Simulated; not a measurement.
Nb(OEt)5 (C10H25NbO5) was relaxed with PBE-D4 (def2-SVP) in these states: charge -1 doublet, neutral singlet. The geometries follow in no particular order.

In the def2 sets Nb takes a core potential; there is no spin–orbit coupling.

A:

```xyz
41

Nb    0.0863    0.2732    0.3217
O     0.9243    2.0430    0.8548
C     2.2545    2.4174    0.7006
C     3.0697    2.1515    1.9720
H     2.7509    1.8774   -0.1550
H     2.3307    3.5101    0.4454
H     4.1335    2.4541    1.8503
H     2.6388    2.7144    2.8266
H     3.0212    1.0714    2.2167
O    -0.8351   -1.5070   -0.1359
C    -0.4579   -2.4254   -1.1050
C    -1.4799   -2.4844   -2.2489
H     0.5469   -2.1794   -1.5495
H    -0.3517   -3.4583   -0.6677
H    -1.1856   -3.2208   -3.0295
H    -2.4822   -2.7667   -1.8602
H    -1.5669   -1.4835   -2.7212
O     0.4867    0.6347   -1.5799
C     0.3999    1.8685   -2.2444
C    -1.0529    2.2774   -2.4985
H     0.9033    2.6777   -1.6594
H     0.9411    1.7929   -3.2219
H    -1.1148    3.2482   -3.0367
H    -1.5755    1.5064   -3.1031
H    -1.5894    2.3722   -1.5314
O    -1.7163    0.9383    0.7926
C    -2.9860    0.3886    0.5561
C    -3.8423    0.4338    1.8223
H    -3.5022    0.9715   -0.2520
H    -2.8945   -0.6627    0.1915
H    -4.8662    0.0430    1.6336
H    -3.3783   -0.1792    2.6237
H    -3.9271    1.4740    2.2029
O     1.3041   -0.7065    1.5359
C     1.4602   -2.0595    1.8419
C     2.6214   -2.6857    1.0665
H     1.6531   -2.1745    2.9402
H     0.5208   -2.6229    1.6173
H     2.7627   -3.7547    1.3381
H     2.4269   -2.6257   -0.0243
H     3.5675   -2.1424    1.2734
```

B:

Cartesian coordinates in Å:
```
Nb -0.3185 0.2366 -0.0924
O -0.3409 2.1457 0.0167
C -0.0255 3.4351 0.4535
C 0.4828 3.4458 1.8927
H 0.7319 3.8894 -0.2301
H -0.9408 4.0671 0.3684
H 0.6920 4.4825 2.2270
H -0.2688 2.9994 2.5734
H 1.4185 2.8565 1.9857
O -0.0423 -1.6817 -0.1225
C 0.9718 -2.6405 -0.2523
C 0.7665 -3.5137 -1.4858
H 1.9504 -2.1066 -0.3178
H 0.9988 -3.2772 0.6640
H 1.5756 -4.2682 -1.5706
H -0.2029 -4.0501 -1.4369
H 0.7727 -2.8947 -2.4059
O 1.5927 0.2763 -0.4404
C 2.5099 1.2884 -0.7951
C 2.2760 1.8159 -2.2065
H 2.4637 2.1280 -0.0617
H 3.5351 0.8583 -0.7159
H 3.0373 2.5772 -2.4747
H 2.3350 0.9913 -2.9458
H 1.2731 2.2824 -2.2892
O -1.5430 0.1427 -1.5543
C -2.3002 -0.8796 -2.1714
C -3.6658 -1.0396 -1.5154
H -2.4163 -0.6158 -3.2473
H -1.7333 -1.8384 -2.1186
H -4.2578 -1.8231 -2.0317
H -3.5581 -1.3336 -0.4510
H -4.2361 -0.0897 -1.5547
O -1.0273 0.0539 1.6840
C -1.0643 -1.0015 2.6225
C 0.1827 -1.0156 3.4983
H -1.9754 -0.8689 3.2498
H -1.1654 -1.9730 2.0835
H 0.1249 -1.8275 4.2524
H 1.0906 -1.1815 2.8821
H 0.3005 -0.0518 4.0341
```

**Question.** Judge from the bond lengths which geometry belongs to which state (an estimate).

**Answer.** A is the charge -1 doublet (Nb1–O10 2.056 Å, Nb1–O2 2.029 Å, Nb1–O26 1.978 Å); B is the neutral singlet (Nb1–O10 1.938 Å, Nb1–O2 1.912 Å, Nb1–O26 1.909 Å).

At PBE-D4/def2-SVP the highest occupied level of the relaxed charge -1 doublet lies above zero (up to 1.85 eV). By energy differences its removal costs 0.38 eV (each at its own geometry, to the charge 0 singlet, at PBE0-D4/def2-TZVP).

Of two timed runs behind this (PBE-D4/def2-SVP relaxation; inputs of 41 atoms), the shorter took 3.3 min of wall time and the longer 4.7 min, on one NVIDIA H100 GPU, with 2 threads of AMD EPYC 7R13. Launch command: `dft run in.yaml --threads 2 --pin off --events-out ev --progress --plain --max-ram 32768MiB --backend cuda --devices 0, --max-vram 18GiB`. The hosts and some GPUs were shared with other jobs. The program was a development build.
